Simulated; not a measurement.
`NC[O][SbH2]` + `C#[C][GeH2][SiH3]` → `C#[C][GeH2][SbH2]` + `NCO[SiH3]`  (redistribution)

Isolated molecules relaxed with PBE0-D4/def2-TZVP; ΔE leaves out vibrations. CCSD(T)/CBS adds triple-zeta CCSD(T) − MP2 to the extrapolated MP2 energy (def2 sets, frozen cores). Functionals use def2-TZVPP. Elements past krypton have def2 core potentials. For Ge, Sb outer-core shells are correlated without core-valence functions, which leaves a few kJ/mol of doubt a bond. Scalar relativity is left out up to krypton. Each species was taken in one conformer, which may not be the lowest.

```json
{"level": "PBE-D4", "ΔE (kJ/mol)": "-105.2", "difference from CCSD(T)/CBS": "13.9"}
{"level": "r2SCAN-D4", "ΔE (kJ/mol)": "-116.9", "difference from CCSD(T)/CBS": "2.2"}
{"level": "PBE0-D4", "ΔE (kJ/mol)": "-116.2", "difference from CCSD(T)/CBS": "2.9"}
{"level": "ωB97X-V", "ΔE (kJ/mol)": "-115.6", "difference from CCSD(T)/CBS": "3.5"}
{"level": "ωB97M-V", "ΔE (kJ/mol)": "-121.1", "difference from CCSD(T)/CBS": "-2.0"}
{"level": "B2PLYP", "ΔE (kJ/mol)": "-124.5", "difference from CCSD(T)/CBS": "-5.4"}
{"level": "PBE0", "ΔE (kJ/mol)": "-117.7", "difference from CCSD(T)/CBS": "1.4"}
{"level": "MP2/def2-TZVPP", "ΔE (kJ/mol)": "-129.3", "difference from CCSD(T)/CBS": "-10.2"}
{"level": "SCS-MP2/def2-TZVPP", "ΔE (kJ/mol)": "-126.4", "difference from CCSD(T)/CBS": "-7.3"}
{"level": "CCSD/CBS(def2)", "ΔE (kJ/mol)": "-123.0", "difference from CCSD(T)/CBS": "-3.9"}
{"level": "CCSD(T)/CBS", "ΔE (kJ/mol)": "-119.1", "difference from CCSD(T)/CBS": "0"}
```

Largest T1 diagnostic among the species: 0.014.

The D4 term adds +3.2 kJ/mol with B3LYP and +1.5 kJ/mol with PBE0; it sums over pairs of atoms, weighted by their polarisabilities, and B3LYP, whose exchange is more repulsive, gets the larger term. From PBE to PBE0 (25 % exact exchange), in def2-TZVPP and without D4, ΔE moves by −10.5 kJ/mol. In def2-TZVPP, CCSD(T) changes the Hartree–Fock value by +22.6 kJ/mol (the triples alone add +3.9 kJ/mol) and MP2 changes it by +14.4 kJ/mol.

B3LYP here is the variant with VWN-RPA as its local correlation; programs differ in this.

CCSD(T)/CBS has its own doubt, a few kJ/mol and more with outer-core shells, so smaller differences from it don't rank the levels.

Wall-clock times of runs on species here (9 to 11 atoms): PBE-D4/def2-TZVPP single point (4 runs), 1.9 to 3 s each; r2SCAN-D4/def2-TZVPP single point (4 runs), 2.9 to 6 s each; B97M-V/def2-TZVPP single point (3 runs), 5 to 11 s each; wB97M-V/def2-TZVPP single point (4 runs), 6 to 15 s each; PBE0-D4/def2-TZVP relaxation (4 runs), 17 to 29 s each; CCSD(T)/def2-TZVPP single point (4 runs), 91 s to 7.1 min each. They ran on 2 to 4 threads of various AMD EPYC and Arm Neoverse processors (where recorded). Some hosts were shared, and the program was a development build.
